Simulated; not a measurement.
The dubnium ion Db4+, 101 electrons, occupied as [Xe] 4f14 5d10 5f14 6s1.75 6p6 6d1 7d0.25 (fractional occupations, a model configuration). All-electron calculation, scalar-relativistic Kohn-Sham, LDA (Slater exchange, Perdew-Wang correlation), spin-polarised, spherical densities, finite nucleus; open shells are filled with parallel spins first (spin-orbit coupling, left out, can overturn this in heavy ions); Fermi nuclear charge, rms radius 5.96 fm (estimated from 0.836 A^(1/3) + 0.57 fm). Program: a radial shooting solver on a logarithmic mesh with Libxc functionals.

Unscreened Slater integrals over Kohn-Sham orbitals (cm^-1). They are taken over the spin-up orbitals. Empty in this configuration: 7s.

F0(7d,7d): 46265
F2(7d,7d): 25223
F4(7d,7d): 17488
F0(7d,6d): 57346
F2(7d,6d): 17441
F4(7d,6d): 8654.2
G0(7d,6d): 3874.2
G2(7d,6d): 5479.6
G4(7d,6d): 4707.6
F0(7d,5f): 62116
F2(7d,5f): 9282.6
F4(7d,5f): 4140.6
G1(7d,5f): 2842.6
G3(7d,5f): 2688.7
G5(7d,5f): 2208.4
F0(7d,6p): 59988
F2(7d,6p): 13969
G1(7d,6p): 8349.9
G3(7d,6p): 5949.1
F0(7d,7s): 54816
G2(7d,7s): 6787.8
F0(6d,6d): 102910
F2(6d,6d): 55983
F4(6d,6d): 37802
F0(6d,5f): 126540
F2(6d,5f): 39718
F4(6d,5f): 20387
G1(6d,5f): 17120
G3(6d,5f): 14250
G5(6d,5f): 11159
F0(6d,6p): 117120
F2(6d,6p): 58018
G1(6d,6p): 64757
G3(6d,6p): 40950
F0(6d,7s): 87937
G2(6d,7s): 31897
F0(5f,5f): 223560
F2(5f,5f): 112270
F4(5f,5f): 73982
F6(5f,5f): 54606
F0(5f,6p): 165860
F2(5f,6p): 69482
G2(5f,6p): 39223
G4(5f,6p): 30011
F0(5f,7s): 100420
G3(5f,7s): 5952.6
F0(6p,6p): 143330
F2(6p,6p): 78817
F0(6p,7s): 94907
G1(6p,7s): 12209
F0(7s,7s): 79784

Derived for the open shells (J is the average intra-shell exchange parameter used in DFT+U). 6d: Racah B = F2/49 - 5 F4/441 = 713.9 cm^-1, C = 35 F4/441 = 3000 cm^-1, C/B = 4.20, F4/F2 = 0.675, J = (F2 + F4)/14 = 6699 cm^-1. 7d: Racah B = F2/49 - 5 F4/441 = 316.5 cm^-1, C = 35 F4/441 = 1388 cm^-1, C/B = 4.39, F4/F2 = 0.693, J = (F2 + F4)/14 = 3051 cm^-1.

Timing: the run behind this needed 0.51 s of wall time on one thread (processor not recorded).
